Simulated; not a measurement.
The numbers below are computed, except where a source is named.
Task: Coulomb parameter of the 5f shell of the neptunium ion Np2+ in the model configuration [Rn] 5f3 7p2, as a second difference U = [E(n + 0.5) + E(n - 0.5) - 2 E(n)] / (0.5)^2 with all orbitals relaxed. "Bare": the charge of the atom changes with n. "Screened": the 7p shell takes up the change at fixed total charge, which measures U(5f,5f) + U(7p,7p) - 2 U(5f,7p). Code: a radial shooting solver on a logarithmic mesh with Libxc functionals. Model: scalar-relativistic Kohn-Sham, BLYP, spin-unpolarised, spherical densities, finite nucleus; Fermi nuclear charge, rms radius 5.7436 fm. Estimate both.

Result: U(bare) = 13.389 eV, U(screened by 7p) = 5.363 eV, against the Slater integral F0(5f,5f) = 19.180 eV with frozen orbitals.

Time and hardware: 5 timed runs behind this took 0.17 to 0.18 s of wall time each (median 0.17 s), on one thread (processor not recorded).
